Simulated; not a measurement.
Ts I, 117 electrons, occupied as [Rn] 5f14 6d9 7s2 7p5 7d1 (a chosen configuration; the ground configuration is not known). Method: scalar-relativistic Kohn-Sham, PBEsol, spin-polarised, spherical densities, finite nucleus; open shells are filled with parallel spins first (spin-orbit coupling, left out, can overturn this in heavy ions); Fermi nuclear charge, rms radius 6.13 fm (estimated from 0.836 A^(1/3) + 0.57 fm); computed with a radial shooting solver on a logarithmic mesh with Libxc functionals.

X-ray form factor f0, the Fourier transform of the density (f0(0) = 117):

sin(theta)/lambda (1/angstrom),f0 (electrons)
0.05,114.831
0.1,110.458
0.15,105.123
0.2,99.568
0.25,94.237
0.3,89.246
0.4,80.244
0.5,72.423
0.6,65.700
0.8,55.024
1,47.073
1.25,39.748
1.5,34.388
2,26.618

Timing: the run behind this needed 0.37 s of wall time on one thread (processor not recorded).
